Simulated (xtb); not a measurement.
xtb input (GFN2-xTB):

```bash
xtb mol.xyz --gfn 2 --sp --chrg 1 --uhf 1
```
mol.xyz:
```
3

Na    -0.00000000    -0.00000000    -0.91722285
O      0.00000000     0.00000000     1.01503037
H      0.00000000     0.00000000     1.96920848
```

Output:

```
-----------------------------------------------------------
     |                   =====================                   |
     |                           x T B                           |
     |                   =====================                   |
     |                         S. Grimme                         |
     |          Mulliken Center for Theoretical Chemistry        |
     |                    University of Bonn                     |
      -----------------------------------------------------------

   xtb is free software: you can redistribute it and/or modify it under
   the terms of the GNU Lesser General Public License as published by
   the Free Software Foundation, either version 3 of the License, or
   (at your option) any later version.

   xtb is distributed in the hope that it will be useful,
   but WITHOUT ANY WARRANTY; without even the implied warranty of
   MERCHANTABILITY or FITNESS FOR A PARTICULAR PURPOSE.  See the
   GNU Lesser General Public License for more details.

   Cite this work as:
   * C. Bannwarth, E. Caldeweyher, S. Ehlert, A. Hansen, P. Pracht,
     J. Seibert, S. Spicher, S. Grimme, WIREs Comput. Mol. Sci., 2020, 11,
     e01493. DOI: 10.1002/wcms.1493

   for GFN2-xTB:
   * C. Bannwarth, S. Ehlert and S. Grimme., J. Chem. Theory Comput., 2019,
     15, 1652-1671. DOI: 10.1021/acs.jctc.8b01176
   for GFN1-xTB:
   * S. Grimme, C. Bannwarth, P. Shushkov, J. Chem. Theory Comput., 2017,
     13, 1989-2009. DOI: 10.1021/acs.jctc.7b00118
   for GFN0-xTB:
   * P. Pracht, E. Caldeweyher, S. Ehlert, S. Grimme, ChemRxiv, 2019, preprint.
     DOI: 10.26434/chemrxiv.8326202.v1
   for GFN-FF:
   * S. Spicher and S. Grimme, Angew. Chem. Int. Ed., 2020, 59, 15665-15673.
     DOI: 10.1002/anie.202004239

   for ALPB and GBSA implicit solvation:
   * S. Ehlert, M. Stahn, S. Spicher, S. Grimme, J. Chem. Theory Comput.,
     2021, 17, 4250-4261. DOI: 10.1021/acs.jctc.1c00471

   for ddCOSMO and CPCM-X implicit solvation:
   * M. Stahn, S. Ehlert, S. Grimme, J. Phys. Chem. A,
     2023, XX, XXXX-XXXX. DOI: 10.1021/acs.jpca.3c04382

   for DFT-D4:
   * E. Caldeweyher, C. Bannwarth and S. Grimme, J. Chem. Phys., 2017,
     147, 034112. DOI: 10.1063/1.4993215
   * E. Caldeweyher, S. Ehlert, A. Hansen, H. Neugebauer, S. Spicher,
     C. Bannwarth and S. Grimme, J. Chem. Phys., 2019, 150, 154122.
     DOI: 10.1063/1.5090222
   * E. Caldeweyher, J.-M. Mewes, S. Ehlert and S. Grimme, Phys. Chem. Chem. Phys.
     2020, 22, 8499-8512. DOI: 10.1039/D0CP00502A

   for sTDA-xTB:
   * S. Grimme and C. Bannwarth, J. Chem. Phys., 2016, 145, 054103.
     DOI: 10.1063/1.4959605

   in the mass-spec context:
   * V. Asgeirsson, C. Bauer and S. Grimme, Chem. Sci., 2017, 8, 4879.
     DOI: 10.1039/c7sc00601b
   * J. Koopman and S. Grimme, ACS Omega 2019, 4, 12, 15120-15133.
     DOI: 10.1021/acsomega.9b02011

   for metadynamics refer to:
   * S. Grimme, J. Chem. Theory Comput., 2019, 155, 2847-2862
     DOI: 10.1021/acs.jctc.9b00143

   for SPH calculations refer to:
   * S. Spicher and S. Grimme, J. Chem. Theory Comput., 2021, 17, 1701-1714
     DOI: 10.1021/acs.jctc.0c01306

   for ONIOM refer to:
   * C. Plett, A. Katbashev, S. Ehlert, S. Grimme, M. Bursch,
     Phys. Chem. Chem. Phys., 2023, 25, 17860-17868. DOI: 10.1039/D3CP02178E

   for DIPRO refer to:
   * J. Kohn, N. Gildemeister, S. Grimme, D. Fazzi, A. Hansen,
     J. Chem. Phys., 2023, just accepted.

   for PTB refer to:
   * S. Grimme, M. Mueller, A. Hansen, J. Chem. Phys., 2023, 158, 124111.
     DOI: 10.1063/5.0137838

   with help from (in alphabetical order)
   P. Atkinson, C. Bannwarth, F. Bohle, G. Brandenburg, E. Caldeweyher
   M. Checinski, S. Dohm, S. Ehlert, S. Ehrlich, I. Gerasimov, C. Hölzer
   A. Katbashev, J. Kohn, J. Koopman, C. Lavigne, S. Lehtola, F. März, M. Müller,
   F. Musil, H. Neugebauer, J. Pisarek, C. Plett, P. Pracht, F. Pultar,
   J. Seibert, P. Shushkov, S. Spicher, M. Stahn, M. Steiner, T. Strunk,
   J. Stückrath, T. Rose, and J. Unsleber

   ID    Z sym.   atoms
    1   11 Na     1
    2    8 O      2
    3    1 H      3

           -------------------------------------------------
          |                Calculation Setup                |
           -------------------------------------------------

           -------------------------------------------------
          |                 G F N 2 - x T B                 |
           -------------------------------------------------

        Reference                      10.1021/acs.jctc.8b01176
      * Hamiltonian:
        H0-scaling (s, p, d)           1.850000    2.230000    2.230000
        zeta-weighting                 0.500000
      * Dispersion:
        s8                             2.700000
        a1                             0.520000
        a2                             5.000000
        s9                             5.000000
      * Repulsion:
        kExp                           1.500000    1.000000
        rExp                           1.000000
      * Coulomb:
        alpha                          2.000000
        third order                    shell-resolved
        anisotropic                    true
        a3                             3.000000
        a5                             4.000000
        cn-shift                       1.200000
        cn-exp                         4.000000
        max-rad                        5.000000

          ...................................................
          :                      SETUP                      :
          :.................................................:
          :  # basis functions                   9          :
          :  # atomic orbitals                   9          :
          :  # shells                            5          :
          :  # electrons                         7          :
          :  max. iterations                   250          :
          :  Hamiltonian                  GFN2-xTB          :
          :  restarted?                      false          :
          :  GBSA solvation                  false          :
          :  PC potential                    false          :
          :  electronic temp.          300.0000000     K    :
          :  accuracy                    1.0000000          :
          :  -> integral cutoff          0.2500000E+02      :
          :  -> integral neglect         0.1000000E-07      :
          :  -> SCF convergence          0.1000000E-05 Eh   :
          :  -> wf. convergence          0.1000000E-03 e    :
          :  Broyden damping             0.4000000          :
          :  net charge                          1          :
          :  unpaired electrons                  1          :
          ...................................................

 iter      E             dE          RMSdq      gap      omega  full diag
   1     -4.2795242 -0.427952E+01  0.419E+00    2.00       0.0  T
   2     -4.2906145 -0.110903E-01  0.211E+00    4.10       1.0  T
   3     -4.2913663 -0.751756E-03  0.746E-01    5.12       1.0  T
   4     -4.2913815 -0.152537E-04  0.205E-01    5.29       1.0  T
   5     -4.2913842 -0.271237E-05  0.260E-02    5.19       2.2  T
   6     -4.2913844 -0.144376E-06  0.822E-03    5.19       7.0  T
   7     -4.2913844  0.980254E-09  0.284E-03    5.19      20.3  T
   8     -4.2913844 -0.314687E-08  0.788E-05    5.19     732.8  T
   9     -4.2913844 -0.333955E-12  0.183E-05    5.19    3157.9  T

   *** convergence criteria satisfied after 9 iterations ***

         #    Occupation            Energy/Eh            Energy/eV
      -------------------------------------------------------------
         1        2.0000           -0.9296144             -25.2961
         2        2.0000           -0.8132804             -22.1305
         3        1.5000           -0.7308710             -19.8880
         4        1.5000           -0.7308710             -19.8880 (HOMO)
         5                         -0.5402247             -14.7003 (LUMO)
         6                         -0.2840144              -7.7284
         7                         -0.2840144              -7.7284
         8                         -0.2509842              -6.8296
         9                          0.0515406               1.4025
      -------------------------------------------------------------
                  HL-Gap            0.1906462 Eh            5.1877 eV
             Fermi-level           -0.6832094 Eh          -18.5911 eV

 SCC (total)                   0 d,  0 h,  0 min,  0.001 sec
 SCC setup                      ...        0 min,  0.000 sec (  5.848%)
 Dispersion                     ...        0 min,  0.000 sec (  1.488%)
 classical contributions        ...        0 min,  0.000 sec (  1.446%)
 integral evaluation            ...        0 min,  0.000 sec ( 10.696%)
 iterations                     ...        0 min,  0.001 sec ( 59.567%)
 molecular gradient             ...        0 min,  0.000 sec ( 12.644%)
 printout                       ...        0 min,  0.000 sec (  7.733%)

         :::::::::::::::::::::::::::::::::::::::::::::::::::::
         ::                     SUMMARY                     ::
         :::::::::::::::::::::::::::::::::::::::::::::::::::::
         :: total energy              -4.270205840853 Eh    ::
         :: gradient norm              0.021584820859 Eh/a0 ::
         :: HOMO-LUMO gap              5.187748437577 eV    ::
         ::.................................................::
         :: SCC energy                -4.291384372013 Eh    ::
         :: -> isotropic ES            0.175896810953 Eh    ::
         :: -> anisotropic ES         -0.005932365203 Eh    ::
         :: -> anisotropic XC         -0.000332982056 Eh    ::
         :: -> dispersion             -0.000256903789 Eh    ::
         :: repulsion energy           0.021178531160 Eh    ::
         :: add. restraining           0.000000000000 Eh    ::
         :: total charge               1.000000000000 e     ::
         :::::::::::::::::::::::::::::::::::::::::::::::::::::

           -------------------------------------------------
          |                Property Printout                |
           -------------------------------------------------

    * Orbital Energies and Occupations

         #    Occupation            Energy/Eh            Energy/eV
      -------------------------------------------------------------
         1        2.0000           -0.9296144             -25.2961
         2        2.0000           -0.8132804             -22.1305
         3        1.5000           -0.7308710             -19.8880
         4        1.5000           -0.7308710             -19.8880 (HOMO)
         5                         -0.5402247             -14.7003 (LUMO)
         6                         -0.2840144              -7.7284
         7                         -0.2840144              -7.7284
         8                         -0.2509842              -6.8296
         9                          0.0515406               1.4025
      -------------------------------------------------------------
                  HL-Gap            0.1906462 Eh            5.1877 eV
             Fermi-level           -0.6832094 Eh          -18.5911 eV

     #   Z          covCN         q      C6AA      α(0)
     1  11 Na       0.658     0.912   109.719    36.780
     2   8 O        1.462    -0.334    19.786     5.996
     3   1 H        0.808     0.422     0.445     1.048

 Mol. C6AA /au·bohr⁶  :        200.798885
 Mol. C8AA /au·bohr⁸  :      17993.969337
 Mol. α(0) /au        :         43.822880

Wiberg/Mayer (AO) data.
largest (>0.10) Wiberg bond orders for each atom

 ---------------------------------------------------------------------------
     #   Z sym  total        # sym  WBO       # sym  WBO       # sym  WBO
 ---------------------------------------------------------------------------
Note: The following floating-point exceptions are signalling: IEEE_DENORMAL
normal termination of xtb
     1  11 Na   0.164 --     2 O    0.164
     2   8 O    0.987 --     3 H    0.822     1 Na   0.164
     3   1 H    0.822 --     2 O    0.822
 ---------------------------------------------------------------------------

Topologies differ in total number of bonds
Writing topology from bond orders to xtbtopo.mol

molecular dipole:
                 x           y           z       tot (Debye)
 q only:        0.000       0.000      -0.649
   full:        0.000      -0.000      -0.646       1.641
molecular quadrupole (traceless):
                xx          xy          yy          xz          yz          zz
 q only:       -3.679       0.000      -3.679       0.000       0.000       7.357
  q+dip:       -4.414       0.000      -4.414       0.000      -0.000       8.828
   full:       -4.316      -0.000      -4.316       0.000      -0.000       8.633

           -------------------------------------------------
          | TOTAL ENERGY               -4.270205840853 Eh   |
          | GRADIENT NORM               0.021584820859 Eh/α |
          | HOMO-LUMO GAP               5.187748437577 eV   |
           -------------------------------------------------

------------------------------------------------------------------------
------------------------------------------------------------------------
 total:
 SCF:
```
